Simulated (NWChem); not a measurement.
|  | SMILES | formula | geometry optimised at |
|---|---|---|---|
| A | [SiH3][C@@H]1C=CO1 | C3H6OSi | PBE0/def2-SVP |
| B | c1c(ccc(c1)C)C | C8H10 | PBE-D3(BJ)/def2-SVP |
| C | [F][Ge][Cl] | GeClF, singlet | PBE-D3(BJ)/def2-SVP |
| D | [GaH2][SeH] | GaH3Se | PBE0/def2-SVP |

### Question
Rank by vertical ionisation energy (ΔSCF), lowest first, as NWChem gives it at B3LYP/6-31G*. Flexible species stand in one conformer each, which need not be the lowest.

### Answer
B (8.15 eV), A (8.73 eV), D (9.57 eV), C (10.88 eV)
